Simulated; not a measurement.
**Ligand exchange: CH8O2Si2 + C3H9AlO → CH8O3Si2 + C3H9Al**

Species: CH8O2Si2 `CO[SiH2][SiH2]O`, singlet; C3H9AlO `C[CH2][Al]([CH3])[OH]`, singlet; CH8O3Si2 `CO[SiH](O)[SiH2]O`, singlet; C3H9Al `C[CH2][AlH][CH3]`, singlet. The partners trade H for OH: Si–H and Al–OH bonds give way to Si–OH and Al–H.

Shapes, held fixed at every level: PBE0-D4/def2-TZVP. Flexible molecules stand in one conformer, not always the lowest. Programs: an electronic-structure code. Electronic energies: no zero-point or thermal term.

```json
{"level": "PBE-D4/def2-TZVPP", "kind": "GGA", "ΔE (kJ/mol)": "+41.7", "less CCSD(T)/CBS estimate": "+0.7"}
{"level": "r2SCAN-D4/def2-TZVPP", "kind": "meta-GGA", "ΔE (kJ/mol)": "+42.1", "less CCSD(T)/CBS estimate": "+1.1"}
{"level": "B3LYP-D4/def2-TZVPP", "kind": "global hybrid", "ΔE (kJ/mol)": "+39.9", "less CCSD(T)/CBS estimate": "-1.1"}
{"level": "wB97M-V/def2-TZVPP", "kind": "range-separated hybrid", "ΔE (kJ/mol)": "+38.4", "less CCSD(T)/CBS estimate": "-2.6"}
{"level": "wB97X-V/def2-TZVPP", "kind": "range-separated hybrid", "ΔE (kJ/mol)": "+37.9", "less CCSD(T)/CBS estimate": "-3.1"}
{"level": "MP2/def2-TZVPP", "kind": "perturbation theory", "ΔE (kJ/mol)": "+42.5", "less CCSD(T)/CBS estimate": "+1.5"}
{"level": "CCSD(T)/def2-TZVPP", "kind": "coupled cluster or CI", "ΔE (kJ/mol)": "+41.2", "less CCSD(T)/CBS estimate": "+0.2"}
{"level": "CCSD(T)/CBS estimate", "kind": "coupled cluster or CI", "ΔE (kJ/mol)": "+41.0", "less CCSD(T)/CBS estimate": "0.0"}
```

The highest level, CCSD(T)/CBS estimate, gives ΔE = +41.0 kJ/mol; the levels span +37.9 to +42.5. The column of differences is taken from that level and isn't an error. No measured value is set beside it here. The CBS estimate extrapolates MP2 from def2-TZVPP and def2-QZVPP and adds CCSD(T) − MP2 in the triple-zeta set, cores frozen.

Time and hardware: 26 of the runs behind this (inputs of 13 to 14 atoms) took 1.8 s to 2.3 min of wall time each (median 3.5 s), on 2 to 4 threads of AMD EPYC 7R13 or Intel Xeon at 2.8 GHz (where recorded), plus one NVIDIA H100 GPU for 12 of the runs. Some hosts and some GPUs were shared with other jobs. The program was a development build.
